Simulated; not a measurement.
`[F][Zn][CH2][SeH]` + H₂ → H₂Se + `[CH3][Zn][F]` at 600 K and 1 bar (hydrogenolysis of the Se–C bond).

Program: an electronic-structure code. Geometries: PBE0-D4/def2-TZVP. ΔE: electronic, gas phase. CCSD(T)/CBS is the MP2 limit (def2-TZVPP, def2-QZVPP) plus CCSD(T) − MP2 in def2-TZVPP, frozen cores. This one scheme is used for every species. For Se outer-core shells are correlated without core-valence functions, which leaves a few kJ/mol of doubt a bond. Scalar relativity is left out up to krypton. One conformer a species, not always the lowest.

```json
{"species": "`[F][Zn][CH2][SeH]`", "CCSD(T)/CBS energy (Eh)": "-4318.76177", "H − E (kJ/mol)": "146.0", "S (J/(mol·K))": "417.8"}
{"species": "H₂", "CCSD(T)/CBS energy (Eh)": "-1.17544", "H − E (kJ/mol)": "43.9", "S (J/(mol·K))": "150.8"}
{"species": "H₂Se", "CCSD(T)/CBS energy (Eh)": "-2401.89790", "H − E (kJ/mol)": "57.0", "S (J/(mol·K))": "244.8"}
{"species": "`[CH3][Zn][F]`", "CCSD(T)/CBS energy (Eh)": "-1918.06698", "H − E (kJ/mol)": "136.7", "S (J/(mol·K))": "332.6"}
```

H − E and S are ideal-gas, rigid-rotor, harmonic terms from PBE0-D4/def2-TZVP, for one conformer and one mirror image of each species. For small species the MP2-based limit differs from directly extrapolated CCSD(T) by up to some mEh (0.8 for H₂); such offsets cancel only in part. 1 Eh = 2625.50 kJ/mol, R = 8.31446 J/(mol·K).

Q: By hand: ΔE, ΔH, ΔS and ΔG.

A: ΔE = (-2401.89790) + (-1918.06698) − (-4318.76177) − (-1.17544) = -0.02767 Eh = -72.6 kJ/mol. Δ(H − E) = 57.0 + 136.7 − 146.0 − 43.9 = 3.8, so ΔH = -68.8 kJ/mol. ΔS = 244.8 + 332.6 − 417.8 − 150.8 = 8.8 J/(mol·K). ΔG = -68.8 − 600 × (8.8)/1000 = -74.1 kJ/mol.

Q: By hand: the equilibrium constant, and the temperature at which ΔG would vanish if ΔH and ΔS stayed fixed.

A: log₁₀ K = −ΔG/(RT ln 10) = 6.5. ΔH and −TΔS have one sign here, so there is no such temperature.

The number of gas molecules stays the same, so ΔS is small and ΔH decides. A doubt of 5 kJ/mol in ΔE shifts log₁₀ K by 0.4 here. Other conformers and mirror images would add mixing entropy, several J/(mol·K) or more a flexible species. These are equilibria of isolated gas molecules and say nothing of rates. Largest T1 diagnostic: 0.016 (customary marks: 0.02 for closed shells, 0.045 for open ones).

ΔS is within the doubt of such terms, so its sign, and with it that verdict, could turn.

Wall-clock times of runs on species here (2 to 7 atoms): PBE0-D4/def2-TZVPP single point (4 runs), 0.05 to 3.1 s each on 2 to 4 threads; CCSD(T)/def2-TZVPP single point (2 runs), 0.1 to 1.4 s each on 2 threads; CCSD(T)/def2-QZVPP single point (2 runs), 0.15 to 7.5 s each on 2 threads; PBE0-D4/def2-TZVP relaxation (4 runs), 0.15 to 33 s each on 2 to 4 threads; PBE0-D4/def2-TZVP vibrational analysis (4 runs), 0.15 s to 2.5 min each on 2 to 4 threads. They ran on AMD EPYC 7R13 or Intel Xeon 6975P-C (where recorded). Some hosts were shared with other jobs. The program was a development build.
